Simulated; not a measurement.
Effect of the nuclear size on neutral rutherfordium, [Rn] 5f14 6d2 7s2. All-electron calculation, Dirac Kohn-Sham, relativistic LDA (MacDonald-Vosko exchange, VWN5 correlation), spin-unpolarised, spherical densities, finite nucleus; open shells fill j = l - 1/2 first; Fermi nuclear charge, rms radius 5.95 fm. Program: a radial shooting solver on a logarithmic mesh with Libxc functionals. The rms radius is varied about that value; shifts are against it.

rms radius (fm)	total energy shift (eV)	density at nucleus (e/bohr^3)	1s1/2 shift (meV)	2s1/2 shift (meV)	6s1/2 shift (meV)	6p1/2 shift (meV)	7s1/2 shift (meV)	6d3/2 shift (meV)	7p1/2 (empty) shift (meV)
4.828	-413	1.975e+07	-152000	-29300	-111	-4.97	-7.65	5.23	1.63
5.6496	-113	1.752e+07	-41800	-8060	-30.5	-1.38	-2.10	1.44	0.448
5.9532	0	1.683e+07	0.000	0.000	0.000	0.000	0.000	0.000	0.000
6.5188	215	1.571e+07	79200	15300	57.8	2.64	3.98	-2.73	-0.847
7.1677	468	1.461e+07	172000	33100	125	5.78	8.63	-5.92	-1.84

Slopes of the eigenvalues against <r^2> in GHz/fm^2, as finite differences over the two radii next to the reference (eigenvalue slopes, not the field-shift constants of lines): 1s1/2 2770000, 2s1/2 533000, 6s1/2 2020, 6p1/2 91.9, 7s1/2 139, 6d3/2 -95.2, 7p1/2 (empty) -29.6.

Run times: 5 timed runs behind this took 0.18 s of wall time each, on one thread (processor not recorded).
